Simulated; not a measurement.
Species: Cm XVIII. Configuration: [Xe] 4f14 5d10 6s1.

Calculated with a radial shooting solver on a logarithmic mesh with Libxc functionals: non-relativistic Kohn-Sham, PBE, spin-polarised, spherical densities, point nucleus; open shells are filled with parallel spins first (spin-orbit coupling, left out, can overturn this in heavy ions); relativity is left out, which matters for an element this heavy.

Energy parts (eV):
total: -770462.10
kinetic: 770330.87
electron-nucleus: -1801135.73
Hartree: 272690.66
exchange-correlation: -12347.90

Orbitals (lengths in bohr, moments of r in powers of bohr):
orbital,occ.,eigenvalue (eV),<r>,<r^2>
1s up,1,-110080.1,0.01575,0.0003312
1s down,1,-110080.0,0.01575,0.0003312
2s up,1,-19534.29,0.06580,0.005070
2s down,1,-19534.23,0.06580,0.005070
2p up,3,-18937.49,0.05546,0.003718
2p down,3,-18937.43,0.05546,0.003718
3s up,1,-5240.540,0.1632,0.03033
3s down,1,-5240.478,0.1632,0.03033
3p up,3,-4946.200,0.1546,0.02761
3p down,3,-4946.136,0.1546,0.02761
3d up,5,-4396.284,0.1337,0.02080
3d down,5,-4396.224,0.1337,0.02080
4s up,1,-1593.449,0.3452,0.1339
4s down,1,-1593.342,0.3451,0.1338
4p up,3,-1455.437,0.3437,0.1337
4p down,3,-1455.327,0.3437,0.1336
4d up,5,-1197.664,0.3380,0.1310
4d down,5,-1197.554,0.3380,0.1310
4f up,7,-839.4847,0.3208,0.1193
4f down,7,-839.3793,0.3207,0.1193
5s up,1,-590.7254,0.6877,0.5263
5s down,1,-590.3889,0.6873,0.5256
5p up,3,-534.1693,0.7086,0.5606
5p down,3,-533.7955,0.7081,0.5596
5d up,5,-433.0139,0.7577,0.6454
5d down,5,-432.5308,0.7566,0.6434
6s up,1,-294.4758,1.254,1.739
6s down,0,-292.7741,1.252,1.733

The highest occupied level is 6s up at -294.48 eV. Virial ratio -V/T = 2.00017. Spin moment in Bohr magnetons: 1.

The run behind this took 0.25 s on one thread (processor not recorded).
